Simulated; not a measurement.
Re2+, 73 electrons, occupied as [Kr] 4d10 4f14 5s2 5p5.5 5d5.5 (fractional occupations, a model configuration). Method: Dirac Kohn-Sham, LDA (Slater exchange, Perdew-Wang correlation), spin-unpolarised, spherical densities, finite nucleus; open shells fill j = l - 1/2 first; Fermi nuclear charge, rms radius 5.3698 fm; computed with a radial shooting solver on a logarithmic mesh with Libxc functionals.

Radial electron density D(r) = 4 pi r^2 rho(r):

```
   r/bohr * D(r) (the largest magnitude, 138, reaches the edge; | marks zero)
 0.001961 |        *
 0.002658 |            *
 0.003603 |                  *
 0.004883 |                          *
 0.006617 |                                 *
  0.00904 |                                       *
  0.01225 |                                          *
   0.0166 |                                        *
   0.0225 |                                     *
   0.0305 |                                       *
  0.04167 |                                                 *
  0.05647 |                                                      *
  0.07653 |                                               *
   0.1037 |                                          *
   0.1406 |                                                 *
    0.192 |                                           *
   0.2603 |                           *
   0.3527 |                             *
    0.478 |                            *
   0.6479 |               *
    0.878 |       *
      1.2 |    *
    1.626 |  *
    2.203 |*
    2.986 *
    4.047 *
    5.529 *
```

D(r) has 4 maxima, at r = 0.0124, 0.0556, 0.155, 0.407 bohr, and minima at 0.0240, 0.0997, 0.289 bohr, inside which lie 2.02, 11.08, 29.92 electrons.

The calculation behind this needed 0.25 s of wall time on one thread (processor not recorded).
